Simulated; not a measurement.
Program: an electronic-structure code. Geometries: PBE0-D4/def2-TZVP. ΔE: electronic, gas phase. CBS: MP2 limit from def2 TZ/QZ plus the TZ coupled-cluster correction, frozen cores. DFT in def2-TZVPP. For Ge outer-core shells are correlated without core-valence functions, which leaves a few kJ/mol of doubt a bond. Scalar relativity is left out up to krypton. One conformer a species, not always the lowest.

Reaction (cleavage of the Si–Si bond): `C=C[Si@H](O)[Si@@H](O)Cl` + `[SH][GeH2][Cl]` → `O[SiH](Cl)[S][GeH2][Cl]` + `C=C[SiH2]O`

```
                   species  r2SCAN energy (Eh)
`C=C[Si@H](O)[Si@@H](O)Cl`         -1270.11882
          `[SH][GeH2][Cl]`         -2937.22467
 `O[SiH](Cl)[S][GeH2][Cl]`         -3762.85682
              `C=C[SiH2]O`          -444.51809
```

Task: Work out ΔE.

Result: ΔE = (-3762.85682) + (-444.51809) − (-1270.11882) − (-2937.22467) = -0.03142 Eh = -82.5 kJ/mol. CCSD(T)/CBS gives -85.5 kJ/mol.

Largest T1 diagnostic among the species: 0.012.

From PBE to PBE0 (25 % exact exchange), in def2-TZVPP and without D4, ΔE moves by −5.9 kJ/mol. The D4 term adds −5.7 kJ/mol with B3LYP and −2.5 kJ/mol with PBE0; it sums over pairs of atoms, weighted by their polarisabilities, and B3LYP, whose exchange is more repulsive, gets the larger term.

B3LYP here is the variant with VWN-RPA as its local correlation; programs differ in this.

Wall times of runs on species here (6 to 14 atoms): PBE0-D4/def2-TZVPP single point (4 runs), 1.9 to 5.5 s each on 2 threads, plus one NVIDIA H100 GPU for 2 of the runs; PBE0-D4/def2-TZVP vibrational analysis (2 runs), 61 s to 4 min each on 2 threads. The processor was AMD EPYC 7R13 (where recorded). Some hosts and some GPUs were shared, so the times are rough. The program was a development build.
